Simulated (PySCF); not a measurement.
## Electron correlation in In⁻ (indium, charge -1)

[Kr] 4d10 5s2 5p2, high-spin 3P determinant. Computed with PySCF 2.14 in x2c-TZVPPall with one added diffuse shell each of s, p, d, f type (9s7p5d3f, 76 functions), with the spin-free X2C one-electron Hamiltonian (Gaussian nucleus). Frozen: [Ar] 3d10; 22 electrons correlated.

```json
{"level": "CCSD", "correlation energy (mhartree)": "-369.01"}
{"level": "(T)", "correlation energy (mhartree)": "-10.57"}
{"level": "CCSD(T)", "correlation energy (mhartree)": "-379.58"}
```

Diagnostics: T1 = 0.014, D1 = 0.0636, largest double amplitude 0.065.

Cost of the coupled-cluster step: of the order of 50 core-seconds, for 22 correlated electrons.

Iterations:

```
CC2 = 0
CCSD nocc = (np.int64(12), np.int64(10)), nmo = (62, 62)
frozen orbitals [[0, 1, 2, 3, 4, 5, 6, 7, 8, 9, 10, 11, 12, 13], [0, 1, 2, 3, 4, 5, 6, 7, 8, 9, 10, 11, 12, 13]]
max_cycle = 100
direct = 0
conv_tol = 1e-08
conv_tol_normt = 1e-06
diis_space = 8
diis_start_cycle = 0
Init t2, MP2 energy = -0.382921691625905
Init E_corr(UCCSD) = -0.382921691644764
cycle = 1  E_corr(UCCSD) = -0.355851501910242  dE = 0.0270701897  norm(t1,t2) = 0.090418
cycle = 2  E_corr(UCCSD) = -0.368828358420281  dE = -0.0129768565  norm(t1,t2) = 0.0245047
cycle = 3  E_corr(UCCSD) = -0.367813469689809  dE = 0.00101488873  norm(t1,t2) = 0.0108084
cycle = 4  E_corr(UCCSD) = -0.369018967902202  dE = -0.00120549821  norm(t1,t2) = 0.00447651
cycle = 5  E_corr(UCCSD) = -0.369044867262707  dE = -2.58993605e-05  norm(t1,t2) = 0.0008734
cycle = 6  E_corr(UCCSD) = -0.369000001290326  dE = 4.48659724e-05  norm(t1,t2) = 0.000348223
cycle = 7  E_corr(UCCSD) = -0.369006818152102  dE = -6.81686178e-06  norm(t1,t2) = 9.40138e-05
cycle = 8  E_corr(UCCSD) = -0.369008420981849  dE = -1.60282975e-06  norm(t1,t2) = 2.6742e-05
cycle = 9  E_corr(UCCSD) = -0.369008099515481  dE = 3.21466368e-07  norm(t1,t2) = 1.19218e-05
cycle = 10  E_corr(UCCSD) = -0.369008047433244  dE = 5.20822372e-08  norm(t1,t2) = 4.70297e-06
cycle = 11  E_corr(UCCSD) = -0.369008189660775  dE = -1.42227531e-07  norm(t1,t2) = 1.89253e-06
cycle = 12  E_corr(UCCSD) = -0.36900815324426  dE = 3.64165149e-08  norm(t1,t2) = 6.62661e-07
cycle = 13  E_corr(UCCSD) = -0.369008166675502  dE = -1.34312417e-08  norm(t1,t2) = 1.94215e-07
cycle = 14  E_corr(UCCSD) = -0.369008164320009  dE = 2.35549219e-09  norm(t1,t2) = 5.85968e-08
UCCSD converged
E(UCCSD) = -5878.613039160589  E_corr = -0.3690081643200095
UCCSD(T) correction = -0.0105662664858705
```

This basis was not built for core-valence correlation, so the inner-shell part is incomplete.
